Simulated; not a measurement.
Effect of the nuclear size on neutral darmstadtium, [Rn] 5f14 6d9 7s1. All-electron calculation, Dirac Kohn-Sham, BLYP, spin-unpolarised, spherical densities, finite nucleus; open shells fill j = l - 1/2 first; Fermi nuclear charge, rms radius 6.05 fm. Program: a radial shooting solver on a logarithmic mesh with Libxc functionals. The rms radius is varied about that value; shifts are against it.

rms radius (fm)  total energy shift (eV)  density at nucleus (e/bohr^3)  1s1/2 shift (meV)  2s1/2 shift (meV)  6s1/2 shift (meV)  6p1/2 shift (meV)  7s1/2 shift (meV)  6d5/2 shift (meV)  7p1/2 (empty) shift (meV)
4.9083                              -781                      3.512e+07            -281000             -58500               -281              -37.6              -28.8               5.16                      -1.02
5.7314                              -221                      3.062e+07             -79500             -16500              -79.5              -10.7              -8.12               1.46                     -0.290
6.0522                                 0                      2.918e+07              0.000              0.000              0.000              0.000              0.000              0.000                      0.000
6.3669                               218                       2.79e+07              78500              16300               78.4               10.6               8.01              -1.44                      0.288
7.2263                               821                      2.493e+07             295000              61300                294               39.9               30.0              -5.43                       1.09

Slopes of the eigenvalues against <r^2> in GHz/fm^2, as finite differences over the two radii next to the reference (eigenvalue slopes, not the field-shift constants of lines): 1s1/2 4970000, 2s1/2 1030000, 6s1/2 4970, 6p1/2 669, 7s1/2 507, 6d5/2 -91.4, 7p1/2 (empty) 18.2.

Time and hardware: 5 timed runs behind this took 0.19 s of wall time each, on one thread (processor not recorded).
